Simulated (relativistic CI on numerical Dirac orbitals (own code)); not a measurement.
Calculated at this level of theory: Dirac-Coulomb-Breit CI, orbitals from a KLI potential per configuration, model QED (radiative potential, 1s self-energy scaled to tabulated hydrogen-like ionisation energies), unscaled Slater integrals (own radial code, finite nucleus).

The strongest absorption lines from the ground level of an ion, among the configurations computed and to levels below about 447 eV (vacuum wavelength in Å, gf): 27.868 (0.057), 27.951 (0.051), 28.224 (2.1), 28.292 (0.24), 28.503 (0.93), 28.571 (0.26), 28.765 (0.058), 28.820 (0.061).

(1) Which ion is it?
A. Cm47+
B. Sg59+
C. Sg57+
D. Rg62+

Answers

(1) C. Sg57+ has 49 electrons and the ground level 4s2 4p6 4d10 4f3 4I°_9/2; the strongest line goes to 4s2 4p6 4d9 4f4 4I_9/2. The pattern of lines fixes the number of electrons, and along that sequence the line energies rise steadily with the charge (about as its square where n changes within one kind of shell, about linearly where n is kept but much faster in heavy ions where fine structure, which grows about as Z⁴, sets the gap, and irregularly where shells cross), which fixes Z. Configurations outside the model, such as inner-shell arrays, can give stronger lines. At this charge energies of transitions that change n are usually good to better than 1 %, and those within a shell (Δn = 0) to a few per cent.

LS names give the leading component of a level, which can be under half, so a name can repeat, a term be missing and a line seem to break the LS rules.

Time and hardware: the calculation behind this needed 2.3 s on one thread (processor not recorded).
